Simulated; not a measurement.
Ionisation ladder of nobelium, from No I to No XXII. Each ion is in the ground configuration listed by NIST, and IE = E(next ion) - E(this ion). Calculated with a radial shooting solver on a logarithmic mesh with Libxc functionals: scalar-relativistic Kohn-Sham, PBE, spin-unpolarised, spherical densities, point nucleus.

species   configuration  E (hartree)  IE, Delta-SCF (eV)  <r> HOMO (bohr)  IE, NIST (eV)       kind  error (eV)
No I      [Rn] 5f14 7s2  -36592.4932               6.885             3.76          6.626       exp.      +0.258
No II     [Rn] 5f14 7s1  -36592.2402              12.940             3.41          12.93     theory      +0.010
No III        [Rn] 5f14  -36591.7646              28.712             1.05           25.8  semi-emp.      +2.912
No IV         [Rn] 5f13  -36590.7095              45.261             1.01           41.5  semi-emp.      +3.761
No V          [Rn] 5f12  -36589.0462              63.202            0.974             60     theory      +3.202
No VI         [Rn] 5f11  -36586.7235              82.338            0.946             74     theory      +8.338
No VII        [Rn] 5f10  -36583.6977              102.54            0.922             97     theory        +5.5
No VIII        [Rn] 5f9  -36579.9295              123.71            0.900            119     theory        +4.7
No IX          [Rn] 5f8  -36575.3833              145.77            0.881            140     theory        +5.8
No X           [Rn] 5f7  -36570.0263              168.67             1.29            170     theory        -1.3
No XI          [Rn] 5f6  -36563.8276              192.37             1.27            187     theory        +5.4
No XII         [Rn] 5f5  -36556.7583              216.80             1.24            216     theory        +0.8
No XIII        [Rn] 5f4  -36548.7909              183.83             1.22            246     theory       -62.2
No XIV     [Hg] 5f7 6p2  -36542.0354              234.96             1.23            267     theory       -32.0
No XV      [Hg] 5f7 6p1  -36533.4008              253.31             1.22            285     theory       -31.7
No XVI         [Hg] 5f7  -36524.0918              290.84            0.820            312     theory       -21.2
No XVII        [Hg] 5f6  -36513.4036              317.57            0.806            341     theory       -23.4
No XVIII       [Hg] 5f5  -36501.7330              344.96            0.793            367     theory       -22.0
No XIX         [Hg] 5f4  -36489.0560              372.97            0.781            394     theory       -21.0
No XX          [Hg] 5f3  -36475.3497              401.59            0.769            422     theory       -20.4
No XXI         [Hg] 5f2  -36460.5916              430.81            0.758            448     theory       -17.2
No XXII        [Hg] 5f1  -36444.7597              460.61            0.748            475     theory       -14.4

Reference values: NIST Atomic Spectra Database (exp. = measured, semi-emp. = semi-empirical, theory = theoretical value adopted there). The ionisation energy per charge of the ion left behind rises most, in proportion, at No III ([Rn] 5f14), from 6.470 to 9.571 eV. Against the entries that are not theoretical the mean signed error is +8.1 % and the largest +11.3 %. Spin polarisation and multiplet splitting are left out, so open shells lie too high by an amount that depends on their filling. Spin-orbit splitting is averaged out at the scalar-relativistic level. Where the value falls from one ion to the next, the NIST configurations are not the lowest of this model.

Beside tabulated values, note that spin-unpolarised runs miss the spin-polarisation part of the exchange energy of open shells, and scalar-relativistic runs lack spin-orbit coupling.

Timing: 23 timed runs behind this needed 0.17 to 2.9 s of wall time each (median 0.19 s), on one thread (processor not recorded).
